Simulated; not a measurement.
Fr LVII, configuration [Ar] 3d10 4s2 4p1 (the NIST ground configuration). All-electron calculation, scalar-relativistic Kohn-Sham, r2SCAN, spin-polarised, spherical densities, finite nucleus; open shells are filled with parallel spins first (spin-orbit coupling, left out, can overturn this in heavy ions); meta-GGA in the generalised Kohn-Sham scheme; Fermi nuclear charge, rms radius 5.6951 fm. Program: a radial shooting solver on a logarithmic mesh with Libxc functionals.

Unscreened Slater integrals over Kohn-Sham orbitals (eV). They are taken over the spin-up orbitals.

| integral | value |
|---|---|
| F0(4p,4p) | 75.655 |
| F2(4p,4p) | 39.175 |
| F0(4p,4s) | 76.851 |
| G1(4p,4s) | 51.555 |
| F0(4p,3d) | 95.487 |
| F2(4p,3d) | 28.282 |
| G1(4p,3d) | 9.1297 |
| G3(4p,3d) | 9.3184 |
| F0(4p,3p) | 93.836 |
| F2(4p,3p) | 30.156 |
| G0(4p,3p) | 8.2616 |
| G2(4p,3p) | 9.9093 |
| F0(4s,4s) | 78.176 |
| F0(4s,3d) | 97.598 |
| G2(4s,3d) | 9.5792 |
| F0(4s,3p) | 95.876 |
| G1(4s,3p) | 9.9621 |
| F0(3d,3d) | 170.86 |
| F2(3d,3d) | 87.719 |
| F4(3d,3d) | 56.598 |
| F0(3d,3p) | 159.75 |
| F2(3d,3p) | 76.841 |
| G1(3d,3p) | 83.353 |
| G3(3d,3p) | 55.365 |
| F0(3p,3p) | 153.38 |
| F2(3p,3p) | 76.583 |

Derived for the open shells (J is the average intra-shell exchange parameter used in DFT+U). 4p: J = F2/5 = 7.835 eV.

Cost: the calculation behind this took 0.15 s of wall time on one thread (processor not recorded).
